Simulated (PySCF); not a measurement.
Level of theory: B3LYP-D3(BJ)/def2-TZVP // BP86-D3(BJ)/def2-SVP (PySCF). Isolated molecules, 0 K electronic values unless said otherwise. One relaxed conformer stands for a flexible species; it need not be the lowest. B3LYP has the VWN-RPA correlation part, as in Gaussian. 

Reference species: [Zr(OCH3)3(H)] (neutral, multiplicity 1).

The coordination number is 4. The charge on the central atom (Mulliken) is 1.44 e. The HOMO–LUMO gap comes out as 6.82 eV.

Changed species: [Zr(OCH3)4] (0 of 4 OCH3 replaced by H; the reference has 1 of 4 OCH3 replaced by H).

Predict the effect on the coordination number, charge on the central atom (Mulliken) and HOMO–LUMO gap.

the coordination number is nearly the same; the charge on the central atom (Mulliken) rises by 0.30 e, to 1.74 e; the HOMO–LUMO gap goes up by 0.35 eV, to 7.17 eV.
